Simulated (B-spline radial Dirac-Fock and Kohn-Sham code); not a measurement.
## Binding energies of Ac⁴⁺ at several levels of theory

System: the Ac⁴⁺ ion, [Xe] 4f14 5d10 6s2 6p5.

The density-functional columns are spherical, spin-unpolarised Dirac-Kohn-Sham results without Breit or QED terms: −ε is minus the orbital energy of the initial state and ΔSCF the difference of two total energies. The reference in the last column comes from multi-electron Dirac-Fock with separately optimised hole states, Breit and Lamb-shift corrections added in first order. All numbers are from a radial atomic solver, in eV; a selection of levels is shown. The Kohn-Sham columns are given as differences from the reference. For the 1s level of heavy atoms much of the gap between ΔSCF and the reference is the Breit and QED part, -655.2 eV here; for other levels the error of the functional can be larger.

| level | PBE −ε − DF | PBE ΔSCF − DF | LDA −ε − DF | LDA ΔSCF − DF | Dirac-Fock |
| --- | --- | --- | --- | --- | --- |
| K | -4.1 | +730.5 | -83.6 | +648.1 | 106796.8 |
| L1 | -172.6 | -31.4 | -185.3 | -43.7 | 19897.2 |
| L2 | -111.2 | +73.0 | -117.4 | +66.9 | 19127.0 |
| L3 | -148.9 | -2.7 | -151.7 | -5.4 | 15915.2 |
| M1 | -109.7 | -65.3 | -113.1 | -68.6 | 5054.1 |
| M2 | -88.5 | -40.4 | -89.9 | -41.7 | 4707.5 |
| M3 | -90.3 | -48.4 | -90.8 | -48.8 | 3967.3 |
| M4 | -66.7 | -16.4 | -66.5 | -16.2 | 3416.4 |
| M5 | -69.3 | -21.1 | -69.1 | -20.8 | 3265.9 |
| N1 | -65.9 | -44.6 | -67.6 | -46.2 | 1320.7 |
| N2 | -56.7 | -35.3 | -57.5 | -36.1 | 1165.8 |
| N3 | -55.6 | -35.8 | -56.4 | -36.6 | 974.5 |
| N4 | -41.9 | -22.0 | -42.0 | -22.1 | 725.4 |
| N5 | -41.7 | -22.3 | -41.8 | -22.4 | 690.0 |
| N6 | -21.5 | -1.6 | -21.0 | -1.2 | 361.2 |
| N7 | -21.8 | -2.1 | -21.3 | -1.7 | 352.6 |
| O1 | -26.4 | -14.5 | -26.2 | -14.2 | 322.8 |
| O2 | -20.9 | -9.3 | -20.5 | -8.9 | 262.3 |
| O4 | -9.8 | 0.0 | -9.6 | +0.2 | 128.1 |
| O5 | -9.8 | -0.2 | -9.6 | 0.0 | 121.9 |
| P1 | -7.9 | -1.2 | -7.5 | -0.8 | 81.76 |
| P2,3 | -4.8 | +1.0 | -4.5 | +1.3 | 57.77 |

Values without a named source are computed, but for edge energies of neutral atoms, which are taken from tables.

One of the runs behind this took 24 s on one thread of Arm Neoverse N1. The host was shared with other jobs, which can slow a run.
